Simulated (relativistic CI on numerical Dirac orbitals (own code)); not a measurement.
## Slater and spin-orbit integrals, Og⁹⁶⁺

Calculated at this level of theory: Dirac-Coulomb-Breit CI, KLI orbitals optimised for each configuration, model QED, unscaled Slater integrals (own radial code, finite nucleus).

Slater integrals F^k, G^k are unscaled and averaged over j, outside the closed core [Ne]; ζ comes from projecting the Hamiltonian with its Breit term on Σ l·s of the shell.

- 3s2 3p6 3d4: F^2(3d,3d) = 1.0686e+06, F^4(3d,3d) = 689660, ζ(3d) = 2.0688e+06 cm⁻¹; <r>(3d) = 0.09522, <r^2>(3d) = 0.01051 (bohr units).
- 3s2 3p5 3d5: ζ(3p) = 2.0962e+07, F^2(3d,3d) = 1.0681e+06, F^4(3d,3d) = 689360, F^2(3p,3d) = 943430, G^1(3p,3d) = 1.013e+06, G^3(3p,3d) = 667440, ζ(3d) = 2.0617e+06 cm⁻¹; <r>(3p) = 0.1009, <r^2>(3p) = 0.01207, <r>(3d) = 0.09525, <r^2>(3d) = 0.01052 (bohr units).
- 3s2 3p4 3d6: F^2(3p,3p) = 911360, ζ(3p) = 2.0969e+07, F^2(3d,3d) = 1.0677e+06, F^4(3d,3d) = 689030, F^2(3p,3d) = 943270, G^1(3p,3d) = 1.0132e+06, G^3(3p,3d) = 667430, ζ(3d) = 2.0546e+06 cm⁻¹; <r>(3p) = 0.1009, <r^2>(3p) = 0.01207, <r>(3d) = 0.09528, <r^2>(3d) = 0.01053 (bohr units).

Q: Give the Racah parameters of the d shell in 3s2 3p6 3d4.

A: B = F²/49 − 5F⁴/441 = 13988 cm⁻¹ and C = 35F⁴/441 = 54735 cm⁻¹.

Averages of the first 10 configurations, taken without configuration mixing, which lowers the lowest level and can move excited configurations by several eV; other configurations of the list can lie among them:

```
 Configuration  Parity  States  Average energy above the lowest level (eV)
   3s2 3p6 3d4    even     210                                      1550.1
   3s2 3p5 3d5     odd    1512                                      3823.3
   3s2 3p4 3d6    even    3150                                      6112.0
    3s 3p6 3d5    even     504                                      6871.6
       3p6 3d6    even     210                                     12216.0
3s2 3p6 3d3 4s    even     240                                      6542.5
    3s 3p5 3d6     odd    2520                                      9142.1
3s2 3p6 3d3 4p     odd     720                                      7716.1
3s2 3p6 3d3 4d    even    1200                                      8614.6
3s2 3p5 3d4 4s     odd    2520                                      8801.6
```

Timing: the run behind this took 1 s (wall time) on one thread (processor not recorded).
